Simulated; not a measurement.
Al(H)(F)2(AsH3) (AlAsF₂H₄), SMILES [AsH3].[F][AlH][F] (of its parts, which are bonded in the computed structure), neutral, multiplicity 1.

Geometry: B3LYP-D3(BJ)/def2-SVP. The structure was generated by enumeration; whether it is a known compound was not checked.

Two levels are set side by side: PBE/def2-SVPD and PBE0/def2-SVPD. Energy differences of separate SCF runs at the same geometry; the states with an electron removed or added have multiplicity 2 and 2. Differences are taken from unrounded values.

```tsv
quantity	PBE
vertical ionisation energy (eV)	10.40
vertical singlet–triplet gap (eV)	5.85
```

Q: These are the PBE values. What does PBE0 give? (An estimate is asked for; the answer gives what the named calculation found.)

A: 
| quantity | PBE0 | PBE minus PBE0 |
|---|---|---|
| vertical ionisation energy (eV) | 10.82 | -0.42 |
| vertical singlet–triplet gap (eV) | 6.20 | -0.36 |
